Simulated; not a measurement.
Results of a calculation; reference values are marked as such.
Ts, configuration [Rn] 5f14 6d10 7s1 7p6 (a chosen configuration; the ground configuration is not known). Level of theory: scalar-relativistic Kohn-Sham, LDA (Slater exchange, Perdew-Zunger correlation), spin-unpolarised, spherical densities, point nucleus (a radial shooting solver on a logarithmic mesh with Libxc functionals).

Normalised radial functions P(r) = r R(r), r in bohr:

```
   r/bohr * 6d (the largest magnitude, 1.02, reaches the edge; | marks zero)
0.0008086                             *
 0.001105                             *
 0.001521                             *
 0.002078                             *
 0.002862                             *
  0.00391                             *
 0.005385                             *
 0.007356                             *
  0.01013                             *
  0.01384                             |*
  0.01906                             | *
  0.02604                             |  *
  0.03586                             |    *
  0.04899                             |      *
  0.06746                             |      *
  0.09216                             |   *
   0.1269                          *  |
   0.1734                   *         |
   0.2388                       *     |
   0.3262                             |      *
   0.4492                             |             *
   0.6137                             |  *
   0.8452            *                |
    1.155  *                          |
     1.59        *                    |
    2.172                   *         |
    2.992                          *  |
    4.087                            *|
    5.628                             *
    7.689                             *
```

6d: eigenvalue -33.207 eV, 3 radial nodes at r = 0.112, 0.281, 0.645 bohr, <r> = 1.34 bohr, 90 % of the charge inside 1.96 bohr.

Timing: the run behind this took 0.29 s of wall time on one thread (processor not recorded).
